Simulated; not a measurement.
Reaction (substitution at a C–B bond): `CB[Se]CF` + `OB(O)S` → `COB(O)S` + `B[Se]CF`

Gas-phase electronic energies from the program, PBE0-D4/def2-TZVP geometries. CBS: MP2 limit from def2 TZ/QZ plus the TZ coupled-cluster correction, frozen cores. This one scheme is used for every species. For Se outer-core shells are correlated without core-valence functions, which leaves a few kJ/mol of doubt a bond. Scalar relativity is left out up to krypton. Each species was taken in one conformer, which may not be the lowest.

```csv
level,ΔE (kJ/mol)
MP2/def2-TZVPP,97.8
SCS-MP2/def2-QZVPP,92.8
```

What does CCSD(T)/CBS give? (An estimate is asked.)

The calculation gave: +94.7 kJ/mol. The listed levels differ from it by 3.1, -1.9 kJ/mol.

Largest T1 diagnostic among the species: 0.013.

In def2-TZVPP, CCSD(T) changes the Hartree–Fock value by +7.0 kJ/mol (the triples alone add −0.2 kJ/mol) and MP2 changes it by +13.1 kJ/mol.

CCSD(T)/CBS has its own doubt, a few kJ/mol and more with outer-core shells, so smaller differences from it don't rank the levels.

Wall times of runs on species here: PBE0-D4/def2-TZVP vibrational analysis (2 runs), 88 s to 2.4 min each. They ran on 2 threads of Arm Neoverse V1 (where recorded). Some shared hosts; development build.
